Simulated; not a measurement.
Reactions of ClGeH$_{2}$I, SMILES `[Cl][GeH2][I]`.

Computed with an electronic-structure code on PBE0-D4/def2-TZVP structures; ΔE is electronic, products minus reactants. CBS: MP2 limit from def2 TZ/QZ plus the TZ coupled-cluster correction, frozen cores. This one scheme is used for every species. Functionals use def2-TZVPP. def2 core potentials past Kr. For Br, Ge, I, Sn outer-core shells are correlated without core-valence functions, which leaves a few kJ/mol of doubt a bond. Scalar relativity is left out up to krypton. Each species was taken in one conformer, which may not be the lowest.

```
                                                                                         reaction  CCSD(T)/CBS(def2) (eV)
                                                    `[Cl][GeH2][I]` + HCl → `[Cl][GeH2][Cl]` + HI                    0.13
                                  `[Cl][GeH2][I]` + `ClC[SiH2]Br` → `[Cl][GeH2][SiH2]Br` + `ClCI`                       ?
                                           `[Cl][GeH2][I]` + `CCCNC` → `C[NH][GeH2][Cl]` + `CCCI`                    0.33
                                        `[Cl][GeH2][I]` + `C=CCCC` → `C[CH2][GeH2][Cl]` + `C=CCI`                       ?
                                 `[Cl][GeH2][I]` + `O[SiH](S)Cl` → `O[SiH](Cl)[S][GeH2][Cl]` + HI                       ?
                `[Cl][GeH2][I]` + `C=CN([SiH3])[SiH2]Cl` → `[GeH3][I]` + `C=CN([SiH2]Cl)[SiH2]Cl`                   -0.47
                                      `[Cl][GeH2][I]` + `C[SiH2]Cl` → `Cl[SiH2][GeH2][Cl]` + `CI`                    1.26
                            `[Cl][GeH2][I]` + `N[Si](F)(F)Cl` → `F[Si](F)(Cl)[NH][GeH2][Cl]` + HI                    0.60
`[Cl][GeH2][I]` + `[CH3][Sn]([CH3])([CH3])[Br]` → `[Cl][GeH2][Br]` + `[CH3][Sn]([CH3])([CH3])[I]`                   -0.04
```

(1) Fill in the missing values. (Estimate.)

Largest T1 diagnostic: 0.011, for `C=CN([SiH3])[SiH2]Cl`.

Answers

(1) The calculation gave: `[Cl][GeH2][I]` + `ClC[SiH2]Br` → `[Cl][GeH2][SiH2]Br` + `ClCI`: +1.21 eV; `[Cl][GeH2][I]` + `C=CCCC` → `C[CH2][GeH2][Cl]` + `C=CCI`: +0.88 eV; `[Cl][GeH2][I]` + `O[SiH](S)Cl` → `O[SiH](Cl)[S][GeH2][Cl]` + HI: +0.25 eV.

Wall-clock times of runs on species here (2 to 16 atoms): PBE0-D4/def2-TZVPP single point (26 runs), 0.2 to 15 s each on 2 to 4 threads, plus one NVIDIA H100 GPU for 6 of the runs; PBE0-D4/def2-TZVP vibrational analysis (18 runs), 1.5 s to 4.2 min each on 2 to 4 threads, plus one NVIDIA H100 GPU for 3 of the runs. They ran on various AMD EPYC, Arm Neoverse and Intel Xeon processors (where recorded). Some hosts and some GPUs were shared, so the times are rough. The program was a development build.
